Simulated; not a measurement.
Start from `C=COB(O)Cl` and change one atom or group to get `O[B-]1(Cl)OC=CC=[O+]1`.

PBE0-D4/def2-TZVP geometries, multiplicity 1. Each molecule was computed in one conformer, which needn't be the lowest.

```csv
property,`C=COB(O)Cl`
HOMO energy (ωB97M-V/def2-TZVPP) / eV,-9.56
size of the dipole moment (ωB97M-V/def2-TZVPP) / D,1.68
HOMO energy (B3LYP/def2-TZVPP) / eV,-7.09
LUMO energy (PBE/def2-TZVPP) / eV,-0.99
HOMO energy (PBE/def2-TZVPP) / eV,-6.16
size of the dipole moment (B3LYP/def2-TZVPP) / D,1.67
```

**Question.** What does the change do to each property? (An estimate is asked.)

**Answer.** The program gave:
```csv
property,`O[B-]1(Cl)OC=CC=[O+]1`,shift
HOMO energy (ωB97M-V/def2-TZVPP) / eV,-10.22,-0.66
size of the dipole moment (ωB97M-V/def2-TZVPP) / D,4.67,2.99
HOMO energy (B3LYP/def2-TZVPP) / eV,-7.83,-0.74
LUMO energy (PBE/def2-TZVPP) / eV,-3.59,-2.60
HOMO energy (PBE/def2-TZVPP) / eV,-6.77,-0.61
size of the dipole moment (B3LYP/def2-TZVPP) / D,4.61,2.94
```

With PBE0 the HOMO falls by 0.74 eV and the LUMO falls by 2.77 eV, so the gap narrows by about 2.03 eV. PBE moves the HOMO by -0.61 eV and ωB97M-V by -0.66 eV. Dipoles are sizes alone; their direction can turn.

B3LYP here is the variant with VWN-RPA as its local correlation; programs differ in this.

Positive LUMOs are unbound, so they and the gaps depend on the basis.

Wall times of runs on species here (10 to 12 atoms): PBE0-D4/def2-TZVPP single point (2 runs), 2.7 to 2.8 s each on 4 to 8 threads; B97M-V/def2-TZVPP single point, 6 s on 8 threads; PBE0-D4/def2-TZVP relaxation (2 runs), 25 to 75 s each on 4 to 8 threads; PBE0-D4/def2-TZVP vibrational analysis, 2.8 min on 8 threads. They ran on AMD EPYC 7B13 or Arm Neoverse V2. The hosts were shared, so the times are rough. The program was a development build.
